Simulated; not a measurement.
Reactions of `CO[Si]1(S)C=N1`.

Isolated molecules relaxed with PBE0-D4/def2-TZVP; ΔE leaves out vibrations. CBS: MP2 limit from def2 TZ/QZ plus the TZ coupled-cluster correction, frozen cores. This one scheme is used for every species, atoms too. For atomizations the MP2-based limit and the directly extrapolated one differ by several kJ/mol either way, and by 10 to 25 for some Ge, Se and Sn compounds, so smaller differences from it don't rank the levels. Functionals use def2-TZVPP. Open shells (•) are unrestricted, without spin–orbit coupling. Spin–orbit coupling would lower the free atoms: a little for C, O, S, Si. One conformer a species, not always the lowest.

```tsv
reaction	ωB97M-V (kJ/mol)
`CO[Si]1(S)C=N1` + `OC([SiH3])Cl` → `S[Si]1(Cl)C=N1` + `COC(O)[SiH3]`	7
`CO[Si]1(S)C=N1` → 2 C• + 5 H• + N• + O• + S• + Si•	4237
`CO[Si]1(S)C=N1` + HCl → `S[Si]1(Cl)C=N1` + CH₃OH	6
`CO[Si]1(S)C=N1` → `C#C[Si](N)(O)S`	-171
`CO[Si]1(S)C=N1` + `C[CH2][AlH][CH3]` → `CO[SiH]1C=N1` + `C[CH2][Al]([CH3])[SH]`	-66
`CO[Si]1(S)C=N1` + H₂ → `CO[SiH]1C=N1` + H₂S	42
```

(1) Give the CCSD(T)/CBS values in the same order. (Best estimate.)

Largest T1 diagnostic: 0.013, for `CO[SiH]1C=N1`.

Answers

(1) Computed: 10, 4208, 7, -185, -68, 44 kJ/mol.

Wall times of runs on species here (2 to 14 atoms): PBE0-D4/def2-TZVPP single point (12 runs), 0.05 to 4.9 s each; PBE0-D4/def2-TZVP vibrational analysis (11 runs), 0.15 s to 3.8 min each. They ran on 2 to 4 threads of various Arm Neoverse and Intel Xeon processors (where recorded). Some hosts were shared, so the times are rough. The program was a development build.
